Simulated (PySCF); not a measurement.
Isomers C8H14Si:

A. SMILES C=C(C)[C@@]1(C2CC2)C[SiH2]1
B. SMILES CCC1=C[SiH2][C@H]2C[C@@H]1C2
C. SMILES C=C[C@@H]1[SiH2]C[C@H]1C(=C)C

Spectrum 1. $^{13}$C{$^{1}$H} NMR (computed): δ 157.0 (C), 114.8 (CH2), 36.0 (C), 25.7 (CH3), 21.7 (CH), 13.9 (CH2), 9.6 (CH2), 2.5 (CH2).

Spectrum 2. $^{13}$C{$^{1}$H} NMR (computed): δ 171.0 (C), 151.7 (CH), 115.5 (CH2), 113.8 (CH2), 49.1 (CH), 47.5 (CH), 29.5 (CH3), 16.9 (CH2).

Spectrum 3. $^{13}$C{$^{1}$H} NMR (computed): δ 187.5 (C), 111.9 (CH), 42.0 (CH2), 39.8 (CH), 36.8 (CH2), 16.7 (CH3), 16.4 (CH).

- GFN2-xTB geometry
- GIAO PBE0/pcSseg-1 shieldings
- program: PySCF 2.14
- no relativistic terms, in vacuum, fast rotation and ring inversion assumed for equivalent nuclei, a single conformation

δ = σ(ref) − σ, references computed at the same level: $^{13}$C (σref 186.93) vs TMS. Shifts are as computed. Against solution values, carbons near 30 ppm lie about +3 ppm off and those near 130 ppm about +5 ppm. Of 1309 compounds with measured shifts, 239 miss one by over three times the rms of a fit or turn the order of signals round; such compounds aren't used in these exercises.

Which spectrum belongs to which compound?

Answers

1–A, 2–C, 3–B.

- Spectrum 1 (A): 8 $^{13}$C signals; δC 157.0 is a fully substituted alkene carbon; δC 114.8 is a terminal =CH2 carbon.
- Spectrum 2 (C): 8 $^{13}$C signals; δC 151.7 is an alkene CH; δC 115.5 is a terminal =CH2 carbon.
- Spectrum 3 (B): 7 $^{13}$C signals; δC 111.9 is an alkene CH; δC 42.0 is an allylic sp3 CH2.

Timing: 3 timed runs behind this (PBE0/pcSseg-1 NMR shielding; inputs of 23 atoms) took 95 s to 2.4 min of wall time each, on one thread of Arm Neoverse N1 or Intel Xeon at 2.5 GHz. The hosts were shared with other jobs.
